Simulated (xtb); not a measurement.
xtb input (GFN2-xTB):

```bash
xtb mol.xyz --gfn 2 --sp --chrg 1 --uhf 2
```
mol.xyz:
```
1

Bi     0.00000000     0.00000000     0.00000000
```

Output:

```
-----------------------------------------------------------
     |                   =====================                   |
     |                           x T B                           |
     |                   =====================                   |
     |                         S. Grimme                         |
     |          Mulliken Center for Theoretical Chemistry        |
     |                    University of Bonn                     |
      -----------------------------------------------------------

   xtb is free software: you can redistribute it and/or modify it under
   the terms of the GNU Lesser General Public License as published by
   the Free Software Foundation, either version 3 of the License, or
   (at your option) any later version.

   xtb is distributed in the hope that it will be useful,
   but WITHOUT ANY WARRANTY; without even the implied warranty of
   MERCHANTABILITY or FITNESS FOR A PARTICULAR PURPOSE.  See the
   GNU Lesser General Public License for more details.

   Cite this work as:
   * C. Bannwarth, E. Caldeweyher, S. Ehlert, A. Hansen, P. Pracht,
     J. Seibert, S. Spicher, S. Grimme, WIREs Comput. Mol. Sci., 2020, 11,
     e01493. DOI: 10.1002/wcms.1493

   for GFN2-xTB:
   * C. Bannwarth, S. Ehlert and S. Grimme., J. Chem. Theory Comput., 2019,
     15, 1652-1671. DOI: 10.1021/acs.jctc.8b01176
   for GFN1-xTB:
   * S. Grimme, C. Bannwarth, P. Shushkov, J. Chem. Theory Comput., 2017,
     13, 1989-2009. DOI: 10.1021/acs.jctc.7b00118
   for GFN0-xTB:
   * P. Pracht, E. Caldeweyher, S. Ehlert, S. Grimme, ChemRxiv, 2019, preprint.
     DOI: 10.26434/chemrxiv.8326202.v1
   for GFN-FF:
   * S. Spicher and S. Grimme, Angew. Chem. Int. Ed., 2020, 59, 15665-15673.
     DOI: 10.1002/anie.202004239

   for ALPB and GBSA implicit solvation:
   * S. Ehlert, M. Stahn, S. Spicher, S. Grimme, J. Chem. Theory Comput.,
     2021, 17, 4250-4261. DOI: 10.1021/acs.jctc.1c00471

   for ddCOSMO and CPCM-X implicit solvation:
   * M. Stahn, S. Ehlert, S. Grimme, J. Phys. Chem. A,
     2023, XX, XXXX-XXXX. DOI: 10.1021/acs.jpca.3c04382

   for DFT-D4:
   * E. Caldeweyher, C. Bannwarth and S. Grimme, J. Chem. Phys., 2017,
     147, 034112. DOI: 10.1063/1.4993215
   * E. Caldeweyher, S. Ehlert, A. Hansen, H. Neugebauer, S. Spicher,
     C. Bannwarth and S. Grimme, J. Chem. Phys., 2019, 150, 154122.
     DOI: 10.1063/1.5090222
   * E. Caldeweyher, J.-M. Mewes, S. Ehlert and S. Grimme, Phys. Chem. Chem. Phys.
     2020, 22, 8499-8512. DOI: 10.1039/D0CP00502A

   for sTDA-xTB:
   * S. Grimme and C. Bannwarth, J. Chem. Phys., 2016, 145, 054103.
     DOI: 10.1063/1.4959605

   in the mass-spec context:
   * V. Asgeirsson, C. Bauer and S. Grimme, Chem. Sci., 2017, 8, 4879.
[...]
  28     -1.8222878  0.000000E+00  0.132E-02    0.00       0.0  T
  29     -1.8222878  0.000000E+00  0.105E-02    0.00       0.0  T
  30     -1.8222878  0.000000E+00  0.843E-03    0.00       0.0  T
  31     -1.8222878  0.000000E+00  0.674E-03    0.00       0.0  T
  32     -1.8222878  0.000000E+00  0.539E-03    0.00       0.0  T
  33     -1.8222878  0.000000E+00  0.431E-03    0.00       0.0  T
  34     -1.8222878  0.000000E+00  0.345E-03    0.00       0.0  T
  35     -1.8222878  0.000000E+00  0.276E-03    0.00       0.0  T
  36     -1.8222878  0.000000E+00  0.221E-03    0.00       0.0  T
  37     -1.8222878  0.000000E+00  0.177E-03    0.00       0.0  T
  38     -1.8222878  0.000000E+00  0.141E-03    0.00       0.0  T
  39     -1.8222878  0.000000E+00  0.113E-03    0.00       0.0  T
  40     -1.8222878  0.000000E+00  0.905E-04    0.00       0.0  T
  41     -1.8222878  0.000000E+00  0.724E-04    0.00       0.0  T

   *** convergence criteria satisfied after 41 iterations ***

         #    Occupation            Energy/Eh            Energy/eV
      -------------------------------------------------------------
         1        2.0000           -1.3592615             -36.9874
         2        0.6667           -0.6113167             -16.6348
         3        0.6667           -0.6113167             -16.6348 (HOMO)
         4        0.6667           -0.6113167             -16.6348 (LUMO)
      -------------------------------------------------------------
                  HL-Gap            0.0000000 Eh            0.0000 eV
             Fermi-level           -0.7979737 Eh          -21.7140 eV

 transition dipole moment (au) for excitation:           2           3
     X       Y       Z
   0.0000   0.0000   0.0000  total (au/Debye):    0.000   0.000
 dE (eV)             :    0.000
 oscillator strength :  0.00000E+00

 SCC (total)                   0 d,  0 h,  0 min,  0.006 sec
 SCC setup                      ...        0 min,  0.000 sec (  1.451%)
 Dispersion                     ...        0 min,  0.000 sec (  0.349%)
 classical contributions        ...        0 min,  0.000 sec (  0.071%)
 integral evaluation            ...        0 min,  0.000 sec (  2.320%)
 iterations                     ...        0 min,  0.006 sec ( 90.987%)
 molecular gradient             ...        0 min,  0.000 sec (  1.074%)
 printout                       ...        0 min,  0.000 sec (  3.592%)

         :::::::::::::::::::::::::::::::::::::::::::::::::::::
         ::                     SUMMARY                     ::
         :::::::::::::::::::::::::::::::::::::::::::::::::::::
         :: total energy              -1.822287829624 Eh    ::
         :: gradient norm              0.000000000000 Eh/a0 ::
         :: HOMO-LUMO gap              0.000000000000 eV    ::
         ::.................................................::
         :: SCC energy                -1.822287829624 Eh    ::
         :: -> isotropic ES            0.174374866667 Eh    ::
         :: -> anisotropic ES          0.000000000000 Eh    ::
         :: -> anisotropic XC          0.000000000000 Eh    ::
         :: -> dispersion              0.000000000000 Eh    ::
         :: repulsion energy           0.000000000000 Eh    ::
         :: add. restraining           0.000000000000 Eh    ::
         :: total charge               1.000000000000 e     ::
Note: The following floating-point exceptions are signalling: IEEE_UNDERFLOW_FLAG IEEE_DENORMAL
normal termination of xtb
         :::::::::::::::::::::::::::::::::::::::::::::::::::::

           -------------------------------------------------
          |                Property Printout                |
           -------------------------------------------------

    * Orbital Energies and Occupations

         #    Occupation            Energy/Eh            Energy/eV
      -------------------------------------------------------------
         1        2.0000           -1.3592615             -36.9874
         2        0.6667           -0.6113167             -16.6348
         3        0.6667           -0.6113167             -16.6348 (HOMO)
         4        0.6667           -0.6113167             -16.6348 (LUMO)
      -------------------------------------------------------------
                  HL-Gap            0.0000000 Eh            0.0000 eV
             Fermi-level           -0.7979737 Eh          -21.7140 eV

     #   Z          covCN         q      C6AA      α(0)
     1  83 Bi       0.000     1.000   575.387    49.164

 Mol. C6AA /au·bohr⁶  :        575.386955
 Mol. C8AA /au·bohr⁸  :      79384.434800
 Mol. α(0) /au        :         49.163611

Wiberg/Mayer (AO) data.
largest (>0.10) Wiberg bond orders for each atom

 ---------------------------------------------------------------------------
     #   Z sym  total        # sym  WBO       # sym  WBO       # sym  WBO
 ---------------------------------------------------------------------------
     1  83 Bi   0.000
 ---------------------------------------------------------------------------

molecular dipole:
                 x           y           z       tot (Debye)
 q only:        0.000       0.000       0.000
   full:        0.000       0.000       0.000       0.000
molecular quadrupole (traceless):
                xx          xy          yy          xz          yz          zz
 q only:        0.000       0.000       0.000       0.000       0.000       0.000
  q+dip:        0.000       0.000       0.000       0.000       0.000       0.000
   full:        0.000       0.000       0.000       0.000       0.000       0.000

           -------------------------------------------------
          | TOTAL ENERGY               -1.822287829624 Eh   |
          | GRADIENT NORM               0.000000000000 Eh/α |
          | HOMO-LUMO GAP               0.000000000000 eV   |
           -------------------------------------------------

------------------------------------------------------------------------
------------------------------------------------------------------------
 total:
 SCF:
```
